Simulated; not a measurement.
Saddle point of CH₉FOSi, closed shell (CH₆Si ([CH3][SiH3]) + H₂O + HF → CH₆OSi ([CH3][SiH2][OH]) + HF + H₂; bonds formed: Si1–O7, H2–H8, H6–F9; bonds broken: Si1–H2, H6–O7, H8–F9), PBE0-D4/def2-TZVP structure:

Si1  (-0.468, -0.244, -0.482)
H2  (0.176, -0.731, 1.055)
H3  (-1.101, 0.541, -1.619)
H4  (-1.499, -1.296, -0.277)
C5  (1.176, -0.722, -1.228)
H6  (-0.592, 1.225, 1.510)
O7  (-0.623, 1.328, 0.467)
H8  (-0.029, -0.225, 1.934)
F9  (-0.336, 0.560, 2.671)
H10  (1.878, 0.109, -1.106)
H11  (1.607, -1.597, -0.739)
H12  (1.067, -0.908, -2.299)
H13  (-1.256, 1.959, 0.112)
(Å)

Energies are electronic, without zero-point energy. Barriers and step energies count from the start structure reached by relaxing down the imaginary mode; all methods use the PBE0-D4 structures, on which another method's saddle can fall below an end. Program: an electronic-structure code. Basis: def2-TZVPP, with def2-QZVPP for the basis limit. Cores are frozen in the correlated methods. B3LYP uses VWN-RPA correlation. Extrapolation: Hartree–Fock as exp(−7.88 √X), correlation as X^−2.97.

| method | barrier (kJ/mol) | step energy (kJ/mol) |
| --- | --- | --- |
| SPW92 | 37.1 | -71.4 |
| PBE-D4 | 89.6 | -71.3 |
| BLYP-D4 | ? | -79.3 |
| r2SCAN-D4 | 94.8 | -81.8 |
| B97M-V | 110.9 | -74.9 |
| PBE0-D4 | 106.5 | -73.2 |
| B3LYP-D4 | ? | -80.1 |
| r2SCAN0-D4 | 108.6 | -81.0 |
| BHLYP-D4 | 136.2 | -82.4 |
| CAM-B3LYP-D4 | 114.9 | -82.1 |
| wB97X-V | ? | -79.4 |
| wB97M-V | 118.6 | -79.6 |
| B2PLYP | 124.3 | -81.1 |
| PBE-QIDH | 118.4 | -78.8 |
| RPA on PBE | 131.6 | -77.6 |
| HF | 198.4 | -81.6 |
| MP2 | 123.1 | -85.3 |
| CCSD | 142.2 | -77.8 |
| CCSD(T) | 130.8 | -78.5 |

Question: Fill in the withheld barriers. (Judge from chemistry; the value comes from the calculation.)

Answer: By the calculation: wB97X-V 121.3; BLYP-D4 106.6; B3LYP-D4 117.4 kJ/mol. Each is the energy of the saddle less that of the start structure, by the same method.

For comparison, the barrier by CCSD(T) at an estimated basis limit (MP2 extrapolated from triple and quadruple zeta, plus CCSD(T) − MP2 in triple zeta) is 129.5 kJ/mol.

No T1 diagnostic of these runs exceeds 0.012.

Labels in which every atom is bracketed show which atoms are joined, not bond orders.

For scale, one of the runs: CCSD(T)/def2-TZVPP, 261 basis functions, launched by `dft run in.yaml --threads 8 --pin off --events-out ev --progress --plain --max-ram 19148MiB`. Time: 100 s of wall clock on 8 CPU threads of an Arm Neoverse V1; the host was shared. Peak host memory: 6.4 GiB.
